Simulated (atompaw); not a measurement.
**Varying the PAW (atompaw) potential for Ce**

Base potential:

atompaw 4.2.0.5 input, output lines left out:

```
Ce 58
GGA-PBE scalarrelativistic loggrid 2001 logderivrange -2 5 176
6 6 5 4 0 0
6 1 0
5 2 1
4 3 1
0 0 0
c
c
c
c
c
v
c
c
c
c
v
c
c
v
v
3
3.00 2.25 2.70 3.00
y
1.55
n
y
3.05
n
y
0.2
n
y
4.2
n
custom polynom vanderbiltortho sinc
4 0 vpsmatchnc
3.00
3.00
3.00
3.00
3.00
3.00
1.95
1.95
```

Cutoffs, loose and tight: the cutoffs (Ry, on a coarse ladder) from which the occupation-weighted sum of valence levels, in a spherical-Bessel basis at the reference potential, stays within 10 and 1 mRy of its value at 400 Ry. They see the waves, projectors and local potential, not the compensation charge or the core. A dash means not determined.

A true bound ghost makes a file unfit for plane-wave use even where its test errors are small: the radial tests pick states by their node count and pass the ghost by.

| change | outcome | cutoff, loose | cutoff, tight | bound ghosts |
| --- | --- | --- | --- | --- |
| base | generated | 30 Ry | 50 Ry | s, p |
| local potential troulliermartins scheme with l = 4 at 0 Ry, radius 2.70 bohr | generated | 30 Ry | 50 Ry | s, p |
| wave 6s channel at 1.55 Ry: rc 3.00 bohr becomes 6s channel at -0.19 Ry: rc 3.00 bohr | generated | 30 Ry | 50 Ry | s, p |
| reference 4f1 5d1 6s0 6p0 | generated | 30 Ry | 50 Ry | s, p |
| augmentation sinc compensation charge, radius 2.00 bohr; PAW radius 3.00 bohr; waves and projectors: custom polynom vanderbiltortho | generated | 30 Ry | 50 Ry | s, p |
| local potential vpsmatchnc scheme with l = 4 at 0 Ry, radius 2.74 bohr | generated | 30 Ry | 50 Ry | s, p |
| core correction smooth core density matched at 1.66 bohr | generated | 30 Ry | 50 Ry | s, p |
| all radii scaled by about 0.78 (s 2.34, p 2.34, d 2.34, f 1.52 bohr); local potential vpsmatchnc scheme with l = 4 at 0 Ry, radius 2.10 bohr; augmentation sinc compensation charge, radius 1.76 bohr; PAW radius 2.34 bohr; waves and projectors: custom polynom vanderbiltortho; core correction smooth core density matched at 2.34 bohr | generated | 50 Ry | 90 Ry | s, p |
| core [Kr] 4d10, valence charge 12; reference 4f1 5s2 5p6 5d1.5 6s1.5 6p0; waves now 5s (bound): rc 2.00 bohr; 6s (bound): rc 3.00 bohr; 5p (bound): rc 3.00 bohr; 6p (bound): rc 3.00 bohr; 5d (bound): rc 3.00 bohr; 5d channel at 0.15 Ry: rc 3.00 bohr; 4f (bound): rc 1.75 bohr; 4f channel at 1.15 Ry: rc 1.75 bohr; local potential vpsmatchnc scheme with l = 4 at 0 Ry, radius 2.40 bohr; core correction smooth core density matched at 2.80 bohr; augmentation sinc compensation charge, radius 2.40 bohr; PAW radius 3.00 bohr; waves and projectors: custom polynom vanderbiltortho | generated | 35 Ry | 70 Ry | none |

(1) What comes out with this change to the base: augmentation sinc compensation charge, radius 2.25 bohr; PAW radius 3.00 bohr; waves and projectors: custom polynom2 7 10 vanderbiltortho?

(2) What comes out with this change to the base: augmentation sinc compensation charge, radius 2.25 bohr; PAW radius 3.00 bohr; waves and projectors: custom rrkj gramschmidtortho?

Answers

(1) outcome: generated; cutoff, loose: 25 Ry; cutoff, tight: 50 Ry; bound ghosts: s, p.

(2) outcome: failed: atompaw: The overlap operator has at least one negative eigenvalue!. Cause: the overlap operator built from these waves and projectors is not positive definite.

Run times: 11 timed runs behind this (1 unconverged or failed) lasted 5.7 to 13 s of wall time each (median 8.6 s), on one thread (processor not recorded).
